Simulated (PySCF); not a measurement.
Compounds:

A. `[C@@H]12[C@H](N)[C@@H]1C2`
B. `C#CCCN`
C. SMILES N(C=C)C(=O)C=C

Spectrum 1. ¹H NMR (300 MHz, computed): δ 3.00 (t, J = 7.4 Hz, 2H), 2.18 (td, J = 7.4, 3.8 Hz, 2H), 1.37 (t, J = 3.8 Hz, 1H), 0.54 (br s, 2H). ¹³C{¹H} NMR (computed): δ 85.8 (C), 75.4 (CH), 49.2 (CH2), 30.0 (CH2).

Spectrum 2. ¹H NMR (300 MHz, computed): δ 3.80 (dt, J = 3.7, 2.4 Hz, 1H), 2.32 (s, 1H), 1.87 (t, J = 2.5 Hz, 2H), 1.31 (dt, J = 3.7, 2.6 Hz, 1H), 0.42 (br s, 2H). ¹³C{¹H} NMR (computed): δ 54.5 (CH), 25.1 (CH2), 10.0 (CH).

Spectrum 3. ¹H NMR (300 MHz, computed): δ 7.49 (m, 1H), 7.04 (m, 1H), 6.34 (br, 1H), 6.14 (m, 1H), 5.91 (m, 1H), 4.60 (m, 1H), 4.59 (m, 1H). ¹³C{¹H} NMR (computed): δ 162.9 (C), 139.4 (CH2), 137.3 (CH), 136.3 (CH), 96.1 (CH2).

Computed data (PySCF 2.14.0 with density-fitted response routines): J couplings at B3LYP/pcJ-1 (spin–dipole term left out of most H,H and C,H couplings), GFN2-xTB structure, shieldings: GIAO PBE0/pcSseg-1. Gas phase, rapidly exchanging positions averaged, a single conformation, non-relativistic.

δ = σ(ref) − σ, references computed at the same level: ¹H and ¹³C against TMS. Multiplet labels drop J under 1 Hz and among equivalent protons, and merge close values. Unscaled 3J(H,H) run several per cent high. Where no couplings were computed, multiplicities follow the n + 1 count of equivalent neighbours, and m marks all less simple cases (inequivalent or close neighbours, rings, F or P nearby). Acid and N–H amide carbonyl carbons lie up to 10 ppm further downfield in solution (hydrogen bonding). Shifts are as computed. Against solution values, carbons near 30 ppm lie about +3 ppm off and those near 130 ppm about +5 ppm. Of 1211 compounds with measured shifts, 218 miss one by over three times the rms of a fit or turn the order of signals round; such compounds aren't used in these exercises. Across acyclic CH2–CH2 and CH–CH2 bonds, 3J(H,H) assumes equally populated rotamers. OH and NH positions are gas-phase values without hydrogen bonding to other molecules.

Task: Which spectrum belongs to which compound?

Result: 1–B, 2–A, 3–C.

- Spectrum 1 (B): 4 ¹³C signals; δC 85.8 is an alkyne carbon; δC 75.4 is a terminal alkyne carbon.
- Spectrum 2 (A): 3 ¹³C signals; δC 54.5 is a three-membered-ring carbon; δC 25.1 is a three-membered-ring carbon.
- Spectrum 3 (C): 5 ¹³C signals; δC 162.9 is an amide carbonyl carbon; δC 139.4 is a β carbon of a C=C–C=O unit.

Wall times: PBE0/pcSseg-1 NMR shielding (3 runs, 12 to 14 atoms), 8.4 to 12 s each; B3LYP/pcJ-1 indirect spin-spin coupling (2 runs, 12 atoms), 22 to 23 s each. They ran on one thread (processor not recorded). Each time covers all that its run computed.
